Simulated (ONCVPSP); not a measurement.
## Building the ONCV potential for Pu (PBE, scalar-relativistic).

The input file (ONCVPSP 4.0.1):

```
# ATOM AND REFERENCE CONFIGURATION
# atsym  z   nc   nv     iexc    psfile
  Pu 94.00   13    5        4      upf
#
#   n    l    f
    1    0    2.00
    2    0    2.00
    2    1    6.00
    3    0    2.00
    3    1    6.00
    3    2   10.00
    4    0    2.00
    4    1    6.00
    4    2   10.00
    4    3   14.00
    5    0    2.00
    5    1    6.00
    5    2   10.00
    5    3    5.00
    6    0    2.00
    6    1    6.00
    6    2    1.00
    7    0    2.00
#
# PSEUDOPOTENTIAL AND OPTIMIZATION
# lmax
    3
#
#   l,   rc,      ep,       ncon, nbas, qcut
    0    2.50    0.00    4    7    3.80
    1    1.85    0.00    5    8    5.10
    2    3.10    0.00    5    8    3.50
    3    1.05    0.00    5   10   10.50
#
# LOCAL POTENTIAL
# lloc, lpopt,  rc(5),   dvloc0
    4    5    0.80    0.00
#
# VANDERBILT-KLEINMAN-BYLANDER PROJECTORs
# l, nproj, debl
    0    2    2.10
    1    1    3.50
    2    2    0.30
    3    2    3.60
#
# MODEL CORE CHARGE
# icmod, fcfact, rcfact
    3    5.00    1.45
#
# LOG DERIVATIVE ANALYSIS
# epsh1, epsh2, depsh
   -3.00    5.00    0.02
#
# OUTPUT GRID
# rlmax, drl
    6.00    0.01
#
# TEST CONFIGURATIONS
# ncnf
    4
# nvcnf
#   n    l    f
    5
    5    3    6.00
    6    0    2.00
    6    1    6.00
    6    2    0.00
    7    0    2.00
#
    5
    5    3    6.00
    6    0    2.00
    6    1    6.00
    6    2    0.00
    7    0    1.00
#
    5
    5    3    6.00
    6    0    2.00
    6    1    6.00
    6    2    0.00
    7    0    0.00
#
    5
    5    3    7.00
    6    0    2.00
    6    1    6.00
    6    2    0.00
    7    0    0.00
#
```

Command:

```bash
oncvpsp.x < Pu.dat > Pu.out
```

Output (shortened: citation, most of the input echo, consistency checks and plot data are left out):

```
ONCVPSP  (Optimized Norm-Conservinng Vanderbilt PSeudopotential)
scalar-relativistic version 4.0.1

#   n    l    f        energy (Ha)
    1    0    2.00    -4.4986527E+03
    2    0    2.00    -8.4815776E+02
    2    1    6.00    -6.9854834E+02
    3    0    2.00    -2.1571234E+02
    3    1    6.00    -1.7443140E+02
    3    2   10.00    -1.3997540E+02
    4    0    2.00    -5.5740282E+01
    4    1    6.00    -4.2277771E+01
    4    2   10.00    -2.9193031E+01
    4    3   14.00    -1.5473658E+01
    5    0    2.00    -1.2563507E+01
    5    1    6.00    -8.3578890E+00
    5    2   10.00    -4.0499532E+00
    5    3    5.00    -1.8936757E-01
    6    0    2.00    -1.9111615E+00
    6    1    6.00    -9.0718719E-01
    6    2    1.00    -8.0348983E-02
    7    0    2.00    -1.6080935E-01

Reference configufation results
  iterations    31
  all-electron total energy (Ha)   -2.95709822D+04

Begin loop to  construct optimized pseudo wave functions
and semi-local pseudopoentials for all angular momenta

Calculating optimized projector #   1

 for l=   0

    Fraction of norm inside rc  0.981381
    Optimizing pswf for qcut=   3.80 a_B^-1,  ecut=   7.23 Ha
    Residual kinetic energy error=  1.60D-04 Ha

    Energy error per electron        Cutoff
         Ha          eV             Ha
         0.01000     0.27211        2.50
         0.00100     0.02721        4.78
         0.00010     0.00272       10.29
         0.00001     0.00027       20.19

Calculating optimized projector #   2

 for l=   0

    Fraction of norm inside rc  0.116215
    Optimizing pswf for qcut=   3.80 a_B^-1,  ecut=   7.23 Ha
    Residual kinetic energy error=  4.28D-04 Ha

    Energy error per electron        Cutoff
         Ha          eV             Ha
         0.01000     0.27211        2.32
         0.00100     0.02721        6.14
         0.00010     0.00272       14.30
         0.00001     0.00027       26.10

Calculating optimized projector #   1

 for l=   1

    Fraction of norm inside rc  0.615298
    Optimizing pswf for qcut=   5.09 a_B^-1,  ecut=  12.97 Ha
    Residual kinetic energy error=  3.68D-03 Ha

    Energy error per electron        Cutoff
         Ha          eV             Ha
         0.01000     0.27211       10.96
         0.00100     0.02721       24.56
         0.00010     0.00272       50.76
         0.00001     0.00027       58.92

   Wellstate for l =  2  n =  7
     eigenvalue =   0.2197
     asymptotic potential =   0.7197
     half-point radius =  8.5827

Calculating optimized projector #   1

 for l=   2

    Fraction of norm inside rc  0.555917
    Optimizing pswf for qcut=   3.50 a_B^-1,  ecut=   6.11 Ha
    Residual kinetic energy error=  1.19D-04 Ha

    Energy error per electron        Cutoff
         Ha          eV             Ha
         0.01000     0.27211        3.61
         0.00100     0.02721        4.98
         0.00010     0.00272        6.37
         0.00001     0.00027       12.03

Calculating optimized projector #   2

 for l=   2

    Fraction of norm inside rc  0.185929
    Optimizing pswf for qcut=   3.50 a_B^-1,  ecut=   6.11 Ha
    Residual kinetic energy error=  1.01D-04 Ha

    Energy error per electron        Cutoff
         Ha          eV             Ha
         0.01000     0.27211        3.47
         0.00100     0.02721        4.90
         0.00010     0.00272        6.12
         0.00001     0.00027        9.43

   Wellstate for l =  3  n =  7
     eigenvalue =   3.4106
     asymptotic potential =   3.9106
     half-point radius =  2.9541

Calculating optimized projector #   1

 for l=   3

    Fraction of norm inside rc  0.378273
    Optimizing pswf for qcut=  10.48 a_B^-1,  ecut=  54.97 Ha
    Residual kinetic energy error=  6.87D-03 Ha

    Energy error per electron        Cutoff
         Ha          eV             Ha
         0.01000     0.27211       52.40
         0.00100     0.02721      165.86
         0.00010     0.00272      360.54
         0.00001     0.00027      397.57

Calculating optimized projector #   2

 for l=   3

    Fraction of norm inside rc  0.066876
    Optimizing pswf for qcut=  10.48 a_B^-1,  ecut=  54.97 Ha
    Residual kinetic energy error=  5.43D-03 Ha

    Energy error per electron        Cutoff
         Ha          eV             Ha
         0.01000     0.27211       50.80
         0.00100     0.02721       65.74
         0.00010     0.00272      149.25
         0.00001     0.00027      366.51

Construct Vanderbilt / Kleinmman-Bylander projectors

B matrix Hermiticity error, ll=   0
   1   2    1.8104E-04

  Orthonormal projector coefficients  2.5431E+01  1.3764E+00

B matrix Hermiticity error, ll=   2
   1   2    1.4466E-05

  Orthonormal projector coefficients  7.2551E+00  3.6218E-01

B matrix Hermiticity error, ll=   3
   1   2   -6.9015E-04

  Orthonormal projector coefficients  2.7087E+01  6.9140E+00

Model core correction analysis
  based on d2Exc/dn_idn_j

d2excae - all-electron derivatives

   -1.541171D-02   -1.575278D-02   -1.215571D-02   -4.543792D-03
   -2.306385D-03
   -1.575257D-02   -2.272026D-02   -1.802639D-02   -4.604899D-03
   -1.390427D-03
   -1.215547D-02   -1.802634D-02   -2.003210D-02   -9.302518D-03
   -3.111138D-03
   -4.543600D-03   -4.604780D-03   -9.302392D-03   -1.620939D-02
   -1.641576D-02
   -2.305988D-03   -1.390210D-03   -3.110386D-03   -1.641317D-02
   -2.291617D-02

d2excps - pseudofunction derivatives with no core correction

   -3.087400D-02   -2.769891D-02   -1.638205D-02   -5.240395D-03
   -3.202556D-03
   -2.769712D-02   -3.384077D-02   -1.757736D-02   -4.806510D-03
   -2.745092D-03
   -1.638217D-02   -1.757732D-02   -2.158724D-02   -9.692544D-03
   -3.113982D-03
   -5.240251D-03   -4.806401D-03   -9.692450D-03   -1.624379D-02
   -1.646615D-02
   -3.202240D-03   -2.745009D-03   -3.113214D-03   -1.646356D-02
   -2.306041D-02

rms 2nd derivative error    5.266267E-03

rmatch, rhocmatch    1.1400    6.6710

Teter function model core charge with specified parameters

d2excps - pseudofunction derivatives with core correction

   -1.773769D-02   -1.677388D-02   -1.222695D-02   -4.686640D-03
   -2.420781D-03
   -1.677389D-02   -1.745670D-02   -1.351242D-02   -4.258607D-03
   -1.368168D-03
   -1.222678D-02   -1.351224D-02   -1.844445D-02   -9.164578D-03
   -2.974354D-03
   -4.686469D-03   -4.258485D-03   -9.164449D-03   -1.605982D-02
   -1.641198D-02
   -2.420385D-03   -1.367949D-03   -2.973598D-03   -1.640937D-02
   -2.289009D-02

rms 2nd derivative error    1.776415E-03

Pseudoatom total energy  -72.185646

Diagnostic tests using Vanderbilt-Kleinman-Bylander pseudopotentials
  1 or more projectors used as specified by nproj input data

   l    rcore       rmatch      e in        delta e   norm test  slope test

   0   2.5109152   2.5871520  -1.9111615   0.0000007   1.0001309   1.0001183
   0   2.5109152   2.5871520  -0.1608093   0.0000007   1.0000425   1.0000397

   1   1.8506957   1.9068869  -0.9071872  -0.0000070   0.9999979   1.0000146

   2   3.1142921   3.2088488  -0.0803490   0.0000001   1.0000321   1.0000352
   2   3.1142921   3.2088488   0.2196510   0.0000004   1.0000973   1.0000973

   3   1.0546900   1.0867127  -0.1893676   0.0001771   1.0002504   1.0002702
   3   1.0546900   1.0867127   3.4106324   0.0001475   1.0007222   1.0007222

 Testing for bound ghosts
   n   l    E NL Schr. Eq   E Basis Diag.   E Cutoff

       0                      -21.358110     30.39  WARNING - GHOST(-)
   1   0       -1.911161       -1.911060     30.39
   2   0       -0.160809       -0.150866     30.39

       1                      -17.433956     64.84  WARNING - GHOST(-)
   2   1       -0.907194       -0.906990     64.84

       2                       -5.344308     35.48  WARNING - GHOST(-)
   3   2       -0.080349       -0.079090     35.48

   4   3       -0.189190       -0.158588    548.02

 Testing for highly-localized positive-energy ghosts
       l    <radius>/rc     E Basis Diag.   E Cutoff

       0        0.261468        0.105188     30.39  WARNING - GHOST(+)

Test configuration 0

   n   l     f        eae           eps        diff
   1   0  2.0000-4498.65274794
   2   0  2.0000 -848.15776117
   2   1  6.0000 -698.54833965
   3   0  2.0000 -215.71233879
   3   1  6.0000 -174.43139628
   3   2 10.0000 -139.97539541
   4   0  2.0000  -55.74028212
   4   1  6.0000  -42.27777140
   4   2 10.0000  -29.19303082
   4   3 14.0000  -15.47365782
   5   0  2.0000  -12.56350668
   5   1  6.0000   -8.35788901
   5   2 10.0000   -4.04995321
   5   3  5.0000   -0.18936757   -0.18919045    1.77D-04
   6   0  2.0000   -1.91116146   -1.91116076    6.98D-07
   6   1  6.0000   -0.90718719   -0.90719418   -6.98D-06
   6   2  1.0000   -0.08034898   -0.08034884    1.43D-07
   7   0  2.0000   -0.16080935   -0.16080870    6.51D-07

    Total energies and differences
      AE_ref= -2.95709822D+04  AE_tst= -2.95709822D+04  dif=  0.00D+00
      PS_ref= -7.21856460D+01  PS_tst= -7.21856460D+01  dif=  6.11D-13
      PSP excitation error= -6.11D-13

Test configuration 1

   n   l     f        eae           eps        diff
   1   0  2.0000-4498.50086023
   2   0  2.0000 -847.99848020
   2   1  6.0000 -698.38958404
   3   0  2.0000 -215.54320970
   3   1  6.0000 -174.26227361
   3   2 10.0000 -139.80677946
   4   0  2.0000  -55.57243803
   4   1  6.0000  -42.11024041
   4   2 10.0000  -29.02550677
   4   3 14.0000  -15.30510162
   5   0  2.0000  -12.39759996
   5   1  6.0000   -8.19513492
   5   2 10.0000   -3.89444682
   5   3  6.0000   -0.07247926   -0.07229044    1.89D-04
   6   0  2.0000   -1.80126021   -1.79138371    9.88D-03
   6   1  6.0000   -0.82249646   -0.82494817   -2.45D-03
   7   0  2.0000   -0.14156597   -0.14147083    9.51D-05

    Total energies and differences
      AE_ref= -2.95709822D+04  AE_tst= -2.95710494D+04  dif= -6.72D-02
      PS_ref= -7.21856460D+01  PS_tst= -7.22501776D+01  dif= -6.45D-02
      PSP excitation error= -2.64D-03

Test configuration 2

   n   l     f        eae           eps        diff
   1   0  2.0000-4498.72665127
   2   0  2.0000 -848.22317942
   2   1  6.0000 -698.61432638
   3   0  2.0000 -215.76691141
   3   1  6.0000 -174.48597504
   3   2 10.0000 -140.03051550
   4   0  2.0000  -55.79629313
   4   1  6.0000  -42.33411822
   4   2 10.0000  -29.24937385
   4   3 14.0000  -15.52886359
   5   0  2.0000  -12.62154630
   5   1  6.0000   -8.41932795
   5   2 10.0000   -4.11916589
   5   3  6.0000   -0.29809172   -0.29777012    3.22D-04
   6   0  2.0000   -2.02932228   -2.01864680    1.07D-02
   6   1  6.0000   -1.05081741   -1.05285462   -2.04D-03
   7   0  1.0000   -0.32805186   -0.32771189    3.40D-04

    Total energies and differences
      AE_ref= -2.95709822D+04  AE_tst= -2.95708168D+04  dif=  1.65D-01
      PS_ref= -7.21856460D+01  PS_tst= -7.20176410D+01  dif=  1.68D-01
      PSP excitation error= -2.59D-03

Test configuration 3

   n   l     f        eae           eps        diff
   1   0  2.0000-4498.98992567
   2   0  2.0000 -848.48494172
   2   1  6.0000 -698.87613484
   3   0  2.0000 -216.02736549
   3   1  6.0000 -174.74642569
   3   2 10.0000 -140.29101199
   4   0  2.0000  -56.05690746
   4   1  6.0000  -42.59475092
   4   2 10.0000  -29.50998567
   4   3 14.0000  -15.78934071
   5   0  2.0000  -12.88213240
   5   1  6.0000   -8.68016265
   5   2 10.0000   -4.38052676
   5   3  6.0000   -0.55909004   -0.55878447    3.06D-04
   6   0  2.0000   -2.29366291   -2.28232772    1.13D-02
   6   1  6.0000   -1.31333919   -1.31475143   -1.41D-03

    Total energies and differences
      AE_ref= -2.95709822D+04  AE_tst= -2.95703861D+04  dif=  5.96D-01
      PS_ref= -7.21856460D+01  PS_tst= -7.15871131D+01  dif=  5.99D-01
      PSP excitation error= -2.42D-03

Test configuration 4

   n   l     f        eae           eps        diff
   1   0  2.0000-4498.57187211
   2   0  2.0000 -848.06159119
   2   1  6.0000 -698.45310936
   3   0  2.0000 -215.59868482
   3   1  6.0000 -174.31774597
   3   2 10.0000 -139.86253094
   4   0  2.0000  -55.62849673
   4   1  6.0000  -42.16643312
   4   2 10.0000  -29.08160694
   4   3 14.0000  -15.36044310
   5   0  2.0000  -12.45358514
   5   1  6.0000   -8.25301979
   5   2 10.0000   -3.95689463
   5   3  7.0000   -0.16742619   -0.16721351    2.13D-04
   6   0  2.0000   -1.89731481   -1.88134233    1.60D-02
   6   1  6.0000   -0.94130726   -0.94378223   -2.47D-03

    Total energies and differences
      AE_ref= -2.95709822D+04  AE_tst= -2.95707403D+04  dif=  2.42D-01
      PS_ref= -7.21856460D+01  PS_tst= -7.19397970D+01  dif=  2.46D-01
      PSP excitation error= -3.90D-03
```

Note: ghosts flagged at negative energy: s at -581.2 eV, p at -474.4 eV, d at -145.4 eV; GHOST(+) flagged for s at 2.86 eV. A true bound ghost makes a file unfit for plane-wave use.

The run took about 25 s on one core of a shared server CPU.
